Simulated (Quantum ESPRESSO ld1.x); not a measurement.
Values are calculated unless marked as measured or tabulated.
Cd, 48 electrons, occupied as [Kr] 4d10 5s2 (the NIST ground configuration). Level of theory: scalar-relativistic Kohn-Sham, LDA (Slater exchange, Perdew-Wang correlation), spin-polarised, spherical densities, point nucleus (ld1.x of Quantum ESPRESSO 7.5).

Unscreened Slater integrals over Kohn-Sham orbitals (hartree). They are taken over the spin-up orbitals.

| integral | value |
|---|---|
| F0(5s,5s) | 0.31572 |
| F0(5s,4d) | 0.39347 |
| G2(5s,4d) | 0.059650 |
| F0(5s,4p) | 0.40604 |
| G1(5s,4p) | 0.021324 |
| F0(5s,4s) | 0.40876 |
| G0(5s,4s) | 0.013958 |
| F0(4d,4d) | 0.70710 |
| F2(4d,4d) | 0.34598 |
| F4(4d,4d) | 0.22458 |
| F0(4d,4p) | 0.80121 |
| F2(4d,4p) | 0.38983 |
| G1(4d,4p) | 0.49020 |
| G3(4d,4p) | 0.29856 |
| F0(4d,4s) | 0.82621 |
| G2(4d,4s) | 0.36026 |
| F0(4p,4p) | 0.93796 |
| F2(4p,4p) | 0.48987 |
| F0(4p,4s) | 0.97752 |
| G1(4p,4s) | 0.66197 |
| F0(4s,4s) | 1.0230 |

The run behind this needed 0.94 s on one thread (processor not recorded).
